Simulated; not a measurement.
Dispersion coefficients C6 (hartree bohr^6) between ground-configuration atoms and ions, from the Casimir-Polder integral (3/pi) of alpha_A(iw) alpha_B(iw). All-electron calculation, non-relativistic Kohn-Sham, LB94 model potential, spin-polarised, spherical densities, point nucleus; open shells are filled with parallel spins first (spin-orbit coupling, left out, can overturn this in heavy ions). Program: a radial shooting solver on a logarithmic mesh with Libxc functionals. Response by self-consistent Sternheimer equations with the Hartree and adiabatic LDA kernel. For heavy and open-shell atoms this level of theory can miss by tens of per cent.

C6      Ho+     Hs   Re3+    Fe+
Ho+   544.3
Hs    711.7  951.1
Re3+  106.1  152.1  35.99
Fe+   219.3  297.8  50.82  94.42

Static polarisabilities (bohr^3): Ho+ ([Xe] 4f11 6s1) 68.74, Hs ([Rn] 5f14 6d6 7s2) 76.64, Re3+ ([Xe] 4f14 5d4) 6.587, Fe+ ([Ar] 3d6 4s1) 20.80. The combination rule 2 Ca Cb / ((alpha_b/alpha_a) Ca + (alpha_a/alpha_b) Cb) gives 215.6 for Ho+-Fe+, against 219.3 from the integral.

Time and hardware: 4 timed runs behind this took 0.81 to 6.2 s of wall time each, on one thread (processor not recorded).
